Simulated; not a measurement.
**Which is lower?**

The two ends of one reaction step of CH$_{10}$BNSi, closed shell (PBE0-D4/def2-TZVP).

A:

```
14
angstrom
B -1.7606 0.3456 0.1693
Si 1.2611 -1.5992 1.0596
H -2.2183 -0.3560 -0.6875
H -2.2323 0.4049 1.2676
H 1.8915 -0.2646 1.2302
N -0.6449 1.1125 -0.1188
C 0.0574 1.1873 -1.3787
H 0.9043 -1.7991 -0.3669
H 2.2325 -2.6461 1.4717
H 0.0479 -1.6932 1.9075
H -0.2575 1.7050 0.5996
H -0.4124 0.5056 -2.0873
H 0.0238 2.1980 -1.7969
H 1.1075 0.8994 -1.2695
```

B:

```json
{"atom": "B1", "x (Å)": "-0.8772", "y (Å)": "-0.1452", "z (Å)": "0.6782"}
{"atom": "Si2", "x (Å)": "0.3289", "y (Å)": "-1.7664", "z (Å)": "0.6327"}
{"atom": "H3", "x (Å)": "-1.8556", "y (Å)": "-0.2629", "z (Å)": "-0.0277"}
{"atom": "H4", "x (Å)": "-1.1742", "y (Å)": "0.1095", "z (Å)": "1.8268"}
{"atom": "H5", "x (Å)": "0.7322", "y (Å)": "1.3099", "z (Å)": "0.7184"}
{"atom": "N6", "x (Å)": "-0.0882", "y (Å)": "1.1632", "z (Å)": "0.1358"}
{"atom": "C7", "x (Å)": "0.3133", "y (Å)": "1.1061", "z (Å)": "-1.2790"}
{"atom": "H8", "x (Å)": "0.6618", "y (Å)": "-2.3067", "z (Å)": "-0.7271"}
{"atom": "H9", "x (Å)": "1.6751", "y (Å)": "-1.4871", "z (Å)": "1.2460"}
{"atom": "H10", "x (Å)": "-0.2404", "y (Å)": "-2.9138", "z (Å)": "1.3973"}
{"atom": "H11", "x (Å)": "-0.6898", "y (Å)": "1.9687", "z (Å)": "0.2848"}
{"atom": "H12", "x (Å)": "0.9920", "y (Å)": "0.2655", "z (Å)": "-1.4148"}
{"atom": "H13", "x (Å)": "-0.5775", "y (Å)": "0.9280", "z (Å)": "-1.8786"}
{"atom": "H14", "x (Å)": "0.7996", "y (Å)": "2.0312", "z (Å)": "-1.5929"}
```

Program: an electronic-structure code. Basis: def2-TZVPP. Cores are frozen in the correlated methods. B3LYP uses VWN-RPA correlation.

Question: Which structure is lower at CCSD(T), and by how much? (An estimate is asked for; the value comes from the calculation.)

Answer: Computed: A, by 5.25 kcal/mol (electronic energy, against the other). By their contacts, A is a complex of CH₆BN ([BH2][NH][CH3]) + SiH₄ and B is CH₁₀BNSi ([CH3][NH2][BH2][SiH3]).

Question: Do the other methods give the same order? (Judge from chemistry; the calculation decides.)

Answer: By the calculation: Not all: SPW92 gives the other order.

```
      method  E(B) − E(A) (kcal/mol)
       SPW92                   -4.70
      PBE-D4                    1.48
     BLYP-D4                    8.57
   r2SCAN-D4                    3.35
      B97M-V                    3.96
     PBE0-D4                    1.14
    B3LYP-D4                    7.82
  r2SCAN0-D4                    2.84
    BHLYP-D4                    8.23
CAM-B3LYP-D4                    7.34
     wB97X-V                    4.72
     wB97M-V                    5.60
      B2PLYP                    7.93
    PBE-QIDH                    2.10
  RPA on PBE                    6.81
          HF                   15.80
         MP2                    4.99
        CCSD                    6.30
     CCSD(T)                    5.25
```

No T1 diagnostic of these runs exceeds 0.013.

Labels in which every atom is bracketed show which atoms are joined, not bond orders.

For scale, one of the runs: CCSD(T)/def2-TZVPP, 275 basis functions, launched by `dft run in.yaml --threads 4 --pin off --events-out ev --progress --plain --max-ram 9574MiB`. The run took 2.7 min on 4 CPU threads of an Arm Neoverse V1 (shared host), with 7.4 GiB of host memory at its peak.
